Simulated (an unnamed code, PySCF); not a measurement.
This singlet lies 0.11 eV below the relaxed triplet at the level B3LYP-D3(BJ)/def2-TZVPD // B3LYP-D3(BJ)/def2-SVPD (PySCF).

Species: C2H3BF, SMILES `C=C[B-]F` (lower singlet; C–C–B–F torsion 111°) (charge -1, multiplicity 1), formula C2H3BF.

### Question
How many basis functions does frozen-core CCSD(T)/aug-cc-pVTZ // B3LYP-D3(BJ)/def2-SVPD run with the unnamed code use, how many core orbitals are frozen, and how many electrons are correlated?

### Answer
253 basis functions and 4 frozen orbitals, which leaves 22 correlated electrons. Core time is of the order of minutes.
